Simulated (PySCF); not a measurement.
Species: Zr(C5H4OMe)Cl3, C₆H₇Cl₃OZr (singlet state).
Geometry (PBE0-D3(BJ)/def2-SVP, Å), atoms numbered from 1 in this order:
```xyz
18
C6H7Cl3OZr angstrom
Zr    -0.3609    0.7808   -1.5338
C     -0.2550   -0.5036    0.6780
O     -0.0795   -1.8234    0.7008
C      1.2461   -2.2979    0.6511
C     -1.5359    0.1008    0.5621
C     -1.3546    1.5074    0.6032
C      0.0299    1.7711    0.6726
C      0.7214    0.5258    0.6999
H      1.7546   -1.9667   -0.2706
H      1.1885   -3.3925    0.6571
H      1.8251   -1.9612    1.5276
H     -2.4769   -0.4420    0.4962
H     -2.1460    2.2533    0.5509
H      0.4981    2.7552    0.6899
H      1.8000    0.3996    0.7530
Cl     1.8661    0.7614   -2.3260
Cl    -1.4024    2.6512   -2.5162
Cl    -1.3749   -1.1024   -2.5179
```

Method: TDDFT B3LYP/def2-SVPD, vertical, gas phase, core orbitals frozen in the response, def2 core potentials past Kr (PySCF 2.14.0, density-fitted response routines). Spin–orbit coupling is left out.

Frontier orbitals with the atoms that hold most of them (Löwdin shares over 4%, at most four atoms; ? is withheld):

```csv
orbital,ε (eV),atoms
HOMO-3,-8.82,"Cl18 34%, Cl17 28%, Cl16 21%, O3 6%"
HOMO-2,-8.60,"Cl18 40%, Cl17 33%, Cl16 24%"
HOMO-1,-7.75,"Cl16 19%, C5 18%, C8 17%, C6 10%"
HOMO,-7.06,?
LUMO,-2.27,?
LUMO+1,-2.14,"Zr1 60%, Cl18 11%, Cl17 8%, Cl16 6%"
LUMO+2,-1.85,"Zr1 69%, Cl18 8%, Cl17 8%, Cl16 7%"
```

(1) Which atoms hold the LUMO, and with what shares?

(2) Which atoms hold the HOMO, and with what shares?

(3) How does S1 compare with the orbital gap of 4.79 eV?

(4) Give energy, strength and leading configuration of S1, S2, S4, S5 and S7, and follow the Löwdin shares of the leading atoms from the occupied to the empty orbital.

Answers

(1) Zr1 (bonded to 5 C and 3 Cl) 55%; Cl16 (bonded to Zr) 11%; Cl17 (bonded to Zr) 8%; C7 (bonded to 2 C, Zr and H) 7%. By element: zirconium 55%, chlorine 20% or more, carbon 7% or more.

(2) O3 (bonded to 2 C) 20%; C7 (bonded to 2 C, Zr and H) 13%; C2 (bonded to 2 C, O and Zr) 13%; C6 (bonded to 2 C, Zr and H) 11%. By element: carbon 37% or more, oxygen 20%.

(3) S1 is at 3.86 eV (f = 0.0095), 0.93 eV below the gap, made of HOMO→LUMO (87%), HOMO→LUMO+1 (11%). 

(4) 
- S1 (3.86 eV, f 0.0095), HOMO→LUMO (87%): O3 20% → at most 7%, C7 13% → 7%, Zr1 at most 11% → 55%, Cl16 at most 11% → 11%; the Löwdin share of zirconium is at most 11% in HOMO and 55% in LUMO (ligand-to-metal charge transfer by this measure)
- S2 (3.94 eV, f 0.017), HOMO→LUMO+1 (86%): O3 20% → at most 6%, C7 13% → at most 6%, Zr1 at most 11% → 60%, Cl18 at most 11% → 11%; the Löwdin share of zirconium is at most 11% in HOMO and 60% in LUMO+1 (ligand-to-metal charge transfer by this measure)
- S4 (4.49 eV, f 0.017), HOMO-1→LUMO (92%): Cl16 19% → 11%, C5 18% → at most 7%, Zr1 at most 11% → 55%; the Löwdin share of zirconium is at most 11% in HOMO-1 and 55% in LUMO (ligand-to-metal charge transfer by this measure)
- S5 (4.59 eV, f 0.011), HOMO-1→LUMO+1 (93%): Cl16 19% → 6%, C5 18% → at most 6%, Zr1 at most 11% → 60%, Cl18 at most 11% → 11%; the Löwdin share of zirconium is at most 11% in HOMO-1 and 60% in LUMO+1 (ligand-to-metal charge transfer by this measure)
- S7 (5.36 eV, f 0.012), HOMO-2→LUMO (79%): Cl18 40% → at most 7%, Cl17 33% → 8%, Zr1 at most 3% → 55%, Cl16 24% → 11%; the Löwdin share of zirconium is at most 3% in HOMO-2 and 55% in LUMO (ligand-to-metal charge transfer by this measure)

Löwdin shares depend on the basis, the more so with diffuse functions.

Run time: the TDDFT B3LYP/def2-SVPD run behind this (18 atoms in its input) needed 5.6 min on one thread of Intel Xeon at 2.5 GHz, with a peak memory of 1.6 GiB. The host was shared with other jobs.
